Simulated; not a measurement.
A set of 12 reactions (hydrogenolysis), with CCSD(T)/CBS values in kJ/mol:

```
                                                                             reaction      ΔE
                           `C=C[SiH](Cl)S[SiH2]Cl` + H₂ → `C=C[SiH2]Cl` + `S[SiH2]Cl`    57.9
                                                `C#CCCCCCCC` + H₂ → `C#CCCCC` + `CCC`   -61.0
                                   `C[Si]([SiH3])(Cl)Cl` + H₂ → `C[SiH](Cl)Cl` + SiH₄   -20.5
`C[N](C)[Hf]([OH])([F])[CH2]C(C)(C)C` + H₂ → `C[N](C)[Hf]([CH3])([OH])[F]` + `CC(C)C`   -58.0
                                            `C/C([SiH3])=C\N` + H₂ → `C/C=C/N` + SiH₄    -8.4
                                                          `CC(N)F` + H₂ → `CCF` + NH₃   -46.5
                                   `F[SiH](Br)N[SiH3]` + H₂ → `[SiH3]N[SiH2]Br` + H–F   127.9
                                  `[SiH3]O[SiH2][SiH3]` + H₂ → `[SiH3]O[SiH3]` + SiH₄   -25.3
                                           `BO[Si](C)(O)O` + H₂ → `C[SiH](O)O` + `BO`    94.8
                                                    `N=C=C(N)O` + H₂ → `N=C=CN` + H₂O  -106.4
                                              `BC1[SiH2]S1` + H₂ → `C1[SiH2]S1` + BH₃    28.6
                                         `[CH3][AlH][BH]O` + H₂ → `O[BH][AlH2]` + CH₄   -29.0
```

Program: an electronic-structure code. Geometries: PBE0-D4/def2-TZVP. ΔE: electronic, gas phase. CCSD(T)/CBS adds triple-zeta CCSD(T) − MP2 to the extrapolated MP2 energy (def2 sets, frozen cores). This one scheme is used for every species. Double bonds are as drawn, so ΔE can hold a change between cis and trans. DFT in def2-TZVPP. B3LYP here is the variant with VWN-RPA as its local correlation; programs differ in this. def2 core potentials past Kr. For Br, Hf outer-core shells are correlated without core-valence functions, which leaves a few kJ/mol of doubt a bond. Scalar relativity is left out up to krypton. Each species was taken in one conformer, which may not be the lowest.

**Question.** Give the mean, mean absolute and largest difference (level minus CCSD(T)/CBS, kJ/mol) for: PBE-D4, r2SCAN-D4, B3LYP-D4, ωB97M-V, PBE, PBE0, B3LYP, HF/def2-TZVPP, SCS-MP2/def2-TZVPP, CCSD(T)/def2-TZVPP, HF/def2-QZVPP, MP2/def2-QZVPP, HF/CBS(def2), CCSD/CBS(def2). (An estimate is asked.)

**Answer.** The calculation gave: 
```tsv
level	mean	mean absolute	largest
PBE-D4	4.8	8.9	18.1
r2SCAN-D4	4.2	6.1	14.5
B3LYP-D4	-0.7	3.6	-11.8
ωB97M-V	-0.6	3.2	6.9
PBE	-3.5	10.4	-26.1
PBE0	-7.0	8.5	-28.0
B3LYP	-13.8	14.8	-42.0
HF/def2-TZVPP	-28.1	28.1	-56.7
SCS-MP2/def2-TZVPP	-3.7	4.2	-12.3
CCSD(T)/def2-TZVPP	-1.8	2.9	-6.4
HF/def2-QZVPP	-28.1	28.3	-57.3
MP2/def2-QZVPP	4.2	4.9	11.9
HF/CBS(def2)	-28.1	28.3	-57.4
CCSD/CBS(def2)	-5.7	5.7	-10.6
```

The largest T1 diagnostic in the set is 0.015, for `C[N](C)[Hf]([CH3])([OH])[F]` (customary mark 0.02).

CCSD(T)/CBS is a level of theory with its own doubt, and the functionals carry their triple-zeta basis error, so these figures describe this set and don't rank the functionals.

Wall-clock times of runs on species here (2 to 29 atoms): PBE-D4/def2-TZVPP single point (35 runs), 0.1 to 9.5 s each on 2 to 6 threads, plus one NVIDIA H100 GPU for 6 of the runs; r2SCAN-D4/def2-TZVPP single point (35 runs), 0.2 to 11 s each on 2 to 6 threads, plus one NVIDIA H100 GPU for 6 of the runs; CCSD(T)/def2-QZVPP single point (8 runs), 0.15 to 37 s each on 2 threads; wB97M-V/def2-TZVPP single point (35 runs), 0.15 to 17 s each on 2 to 6 threads, plus one NVIDIA H100 GPU for 6 of the runs; PBE0-D4/def2-TZVP relaxation (35 runs), 0.15 s to 4.4 min each on 2 to 6 threads, plus one NVIDIA H100 GPU for 6 of the runs; PBE0-D4/def2-TZVP vibrational analysis (28 runs), 0.15 s to 3.2 min each on 2 to 4 threads, plus one NVIDIA H100 GPU for one of the runs. They ran on various AMD EPYC, Arm Neoverse and Intel Xeon processors (where recorded). Some hosts and some GPUs were shared with other jobs. The program was a development build.
